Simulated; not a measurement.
Rb XII, 26 electrons, occupied as [Ar] 3d(3/2: 3, 5/2: 5). Calculated with a radial shooting solver on a logarithmic mesh with Libxc functionals: Dirac Kohn-Sham, BLYP, spin-unpolarised, spherical densities, finite nucleus; Fermi nuclear charge, rms radius 4.2036 fm.

Unscreened Slater integrals over Kohn-Sham orbitals (hartree). Large and small components are both included.

\begin{tabular}{lr}
integral & value \\ \hline
F0(3d5/2,3d5/2) & 1.8725 \\
F2(3d5/2,3d5/2) & 0.92378 \\
F4(3d5/2,3d5/2) & 0.58720 \\
F0(3d5/2,3d3/2) & 1.8782 \\
F2(3d5/2,3d3/2) & 0.92595 \\
G2(3d5/2,3d3/2) & 0.92341 \\
G4(3d5/2,3d3/2) & 0.58693 \\
F0(3d5/2,3p3/2) & 1.8184 \\
F2(3d5/2,3p3/2) & 0.88167 \\
G1(3d5/2,3p3/2) & 1.0342 \\
G3(3d5/2,3p3/2) & 0.65621 \\
F0(3d5/2,3p1/2) & 1.8367 \\
G3(3d5/2,3p1/2) & 0.66692 \\
F0(3d3/2,3d3/2) & 1.8839 \\
F2(3d3/2,3d3/2) & 0.92818 \\
F0(3d3/2,3p3/2) & 1.8234 \\
F2(3d3/2,3p3/2) & 0.88233 \\
G1(3d3/2,3p3/2) & 1.0325 \\
G3(3d3/2,3p3/2) & 0.65521 \\
F0(3d3/2,3p1/2) & 1.8419 \\
G1(3d3/2,3p1/2) & 1.0555 \\
F0(3p3/2,3p3/2) & 1.7911 \\
F2(3p3/2,3p3/2) & 0.90286 \\
F0(3p3/2,3p1/2) & 1.8075 \\
G2(3p3/2,3p1/2) & 0.90854 \\
F0(3p1/2,3p1/2) & 1.8246 \\
\end{tabular}

Timing: the calculation behind this took 0.1 s of wall time on one thread (processor not recorded).
